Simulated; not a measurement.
The numbers below are computed, except where a source is named.
All-electron atom: Ts XLI in [Xe] 4f14 5d7 6s2 (not the ground configuration).

Code: a radial shooting solver on a logarithmic mesh with Libxc functionals. Model: Dirac Kohn-Sham, LDA (Slater exchange, Perdew-Wang correlation), spin-unpolarised, spherical densities, point nucleus; open shells fill j = l - 1/2 first.

Energy parts (hartree):
| part | energy |
|---|---|
| total | -53017.7596 |
| kinetic | 84191.7765 |
| electron-nucleus | -150922.6045 |
| Hartree | 14402.0666 |
| exchange-correlation | -688.9982 |

Orbitals (lengths in bohr, moments of r in powers of bohr; r(max) is where P^2 peaks; r(90%) holds 90 % of the orbital's charge):
orbital  occ.  eigenvalue (hartree)  r(90%)       <r>    r(max)  small-component weight
1s1/2       2             -8097.030  0.0171  0.008834  0.004497                2.36e-01
2s1/2       2             -1725.443  0.0594   0.03633   0.03122                5.91e-02
2p1/2       2             -1672.779  0.0498   0.02789   0.01966                5.92e-02
2p3/2       4             -1152.211  0.0692   0.04239   0.03282                4.26e-02
3s1/2       2             -503.2988   0.146   0.09743   0.09109                2.07e-02
3p1/2       2             -480.6519   0.139   0.08999   0.08270                2.07e-02
3p3/2       4             -353.2679   0.174    0.1158    0.1080                1.58e-02
3d3/2       4             -323.3561   0.153   0.09839   0.08123                1.57e-02
3d5/2       6             -303.1884   0.162    0.1051   0.08715                1.47e-02
4s1/2       2             -181.1099   0.300    0.2086    0.2020                8.27e-03
4p1/2       2             -170.5307   0.298    0.2044    0.1967                8.15e-03
4p3/2       4             -133.0847   0.360    0.2500    0.2421                6.25e-03
4d3/2       4             -118.4190   0.354    0.2402    0.2277                6.03e-03
4d5/2       6             -112.7150   0.369    0.2516    0.2387                5.67e-03
4f5/2       6             -93.71208   0.347    0.2292    0.1926                5.33e-03
4f7/2       8             -91.97809   0.353    0.2344    0.1972                5.18e-03
5s1/2       2             -81.79452   0.557    0.3978    0.3943                3.47e-03
5p1/2       2             -76.95736   0.566    0.4014    0.3965                3.36e-03
5p3/2       4             -64.49009   0.662    0.4727    0.4714                2.69e-03
5d3/2       4             -57.79691   0.682    0.4810    0.4763                2.51e-03
5d5/2       3             -55.90358   0.704    0.4978    0.4942                2.40e-03
5f5/2       0             -47.66269   0.732    0.5076    0.4948                2.12e-03
5f7/2       0             -47.12285   0.741    0.5147    0.5024                2.08e-03
6s1/2       2             -45.96179   0.929    0.6749    0.6925                1.73e-03
6p1/2       0             -43.63788   0.951    0.6884    0.7065                1.67e-03
6p3/2       0             -38.31944    1.08    0.7816    0.8113                1.43e-03
7s1/2       0             -29.60324    1.40     1.028     1.093                1.04e-03

The highest occupied level is 6s1/2 at -1250.7 eV. The configuration is held as typed, so some empty levels lie below it. Summed over all electrons, <r^2> = 6.899 bohr^2, which gives a Langevin (diamagnetic) susceptibility term of -5.46 x 10^-6 cm^3/mol. The density falls to 0.001 e/bohr^3 at r = 1.36 bohr.

The calculation behind this took 0.17 s of wall time on one thread (processor not recorded).
